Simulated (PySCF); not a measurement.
## Exercise with solution: chemical shift, span and skew from a shielding tensor

Al(H)3(OMe2) (C2H9AlO), SMILES COC.[AlH3] (of its parts, which are bonded in the computed structure), neutral, multiplicity 1. Atoms are numbered in the order given.

```xyz
13

Al    -1.5450     0.0266     0.0000
H     -1.8757    -0.7118     1.3843
H     -1.8757    -0.7118    -1.3843
H     -1.6096     1.6335     0.0000
C      1.1595     0.0486    -1.1929
O      0.4415    -0.2261     0.0000
C      1.1595     0.0486     1.1929
H      1.4009     1.1222    -1.2603
H      0.5141    -0.2408    -2.0311
H      2.0853    -0.5470    -1.2113
H      2.0853    -0.5470     1.2113
H      1.4009     1.1222     1.2603
H      0.5141    -0.2408     2.0311
```
Charge 0, spin multiplicity 1.

The structure is a stationary point at PBE0-D3(BJ)/def2-SVP.

GIAO shieldings from PBE/pcSseg-1 in PySCF, non-relativistic, no solvent. The symmetric part of the tensor of C5 has the principal values 81.4, 84.3, 179.6 ppm. The same nucleus in TMS has σ = 182.0 ppm at this level (PySCF, at its B3LYP-D3(BJ)/def2-TZVP geometry).

Question: Work out the isotropic shielding, the ¹³C shift against TMS, the span and the skew.

Answer: 
σ(iso) = (σ11 + σ22 + σ33)/3 = 115.1 ppm. δ = σ(ref) − σ(iso) = 182.0 − (115.1) = 66.9 ppm.
Span Ω = σ33 − σ11 = 98.2 ppm. Skew κ = 3(σ(iso) − σ22)/Ω = 0.94. Tumbling in solution averages the tensor to δ; in a static solid the shielding alone would spread this spin-1/2 line over Ω.
